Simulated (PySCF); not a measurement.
The PySCF input:
```python
from pyscf import gto, scf, dft

mol = gto.M(
    atom='''
Cl   -0.000000   -0.000000   -0.463141
O     0.000000    0.000000    0.984174
''',
    basis='def2-sv(p)',
    charge=1,
    spin=2,
    verbose=4,
)

mf = dft.UKS(mol)
mf.xc = 'wb97x'
mf.kernel()
```

Q: What does this run give for the nuclear repulsion energy, number of basis functions, HOMO energy, <S^2>?

A: 
```
Item                           Result
-------------------------  ----------
nuclear repulsion energy   49.7253 Eh
number of basis functions          32
HOMO energy                 -21.51 eV
<S^2>                           2.009
```

These values belong to the state on which the SCF converged, which isn't shown to be the lowest.
